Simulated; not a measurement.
Program: an electronic-structure code. Geometries: PBE0-D4/def2-TZVP. ΔE: electronic, gas phase. CCSD(T)/CBS adds triple-zeta CCSD(T) − MP2 to the extrapolated MP2 energy (def2 sets, frozen cores). Functionals use def2-TZVPP. B3LYP here is the variant with VWN-RPA as its local correlation; programs differ in this. For Se outer-core shells are correlated without core-valence functions, which leaves a few kJ/mol of doubt a bond. Scalar relativity is left out up to krypton. Each species was taken in one conformer, which may not be the lowest.

Reaction (redistribution): `[F][Zn][CH2][SeH]` + `SB(Cl)Cl` → `ClB(Cl)[SeH]` + `[F][Zn][CH2]S`

| level | ΔE (kJ/mol) | difference from CCSD(T)/CBS |
| --- | --- | --- |
| B97M-V | 20.4 | 3.2 |
| r2SCANh-D4 | 17.4 | 0.2 |
| CAM-B3LYP-D4 | 19.5 | 2.3 |
| PBE | 15.8 | -1.4 |
| B3LYP | 18.5 | 1.3 |
| BHLYP | 20.3 | 3.1 |
| CAM-B3LYP | 19.8 | 2.6 |
| MP2/def2-SVP | 26.1 | 8.9 |
| CCSD/def2-SVP | 25.7 | 8.5 |
| MP2/def2-QZVPP | 18.7 | 1.5 |
| CCSD(T)/CBS | 17.2 | 0 |

Largest T1 diagnostic among the species: 0.016.

Leaving LDA and LC-ωPBE aside and taking each functional with its dispersion term where it has one, the values, not all of them listed here, spread over 5.0 kJ/mol, from PBE-D4 to B97M-V. At CCSD(T), def2-SVP lies +8.3 kJ/mol from the extrapolated value and def2-TZVPP +3.8 kJ/mol.

CCSD(T)/CBS has its own doubt, a few kJ/mol and more with outer-core shells, so smaller differences from it don't rank the levels.

Wall-clock times of runs on species here (5 to 7 atoms): LC-wPBE/def2-TZVPP single point (3 runs), 1.4 to 2.9 s each on 4 threads; PBE0-D4/def2-TZVP vibrational analysis (4 runs), 34 s to 2.5 min each on 2 to 4 threads. The processor was Arm Neoverse V1 (where recorded). Some hosts were shared with other jobs. The program was a development build.
